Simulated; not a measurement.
The gradient vanishes at this geometry of [borazine]+ (point group Cs).

```xyz
12

B      1.0994    -1.1914    -0.0573
N      1.4409     0.2766    -0.0820
B      0.4551     1.2946     0.3542
N     -0.9034     0.9305     0.1807
B     -1.3533    -0.3459    -0.2395
N     -0.2838    -1.2876    -0.6490
H      0.9440    -1.4610     1.1599
H      2.3658     0.5703    -0.3959
H      0.8170     2.3136     0.8419
H     -1.6062     1.6029     0.4637
H     -2.4896    -0.6864    -0.2430
H     -0.4860    -2.0160    -1.3336
```
Charge +1, spin multiplicity 4.

### Question
A frequency calculation with PBE0/def2-TZVP, unrestricted follows. What does it show?

### Answer
Minimum. Harmonic wavenumbers (cm⁻¹): 136, 253, 340, 427, 472, 556, 573, 742, 787, 798, 800, 853, 861, 889, 928, 933, 988, 1037, 1042, 1224, 1253, 1281, 1314, 1431, 2089, 2708, 2710, 3504, 3506, 3588. At this level the state lies 101.3 kcal/mol above the end found at multiplicity 2. At this point <S²> = 3.76.
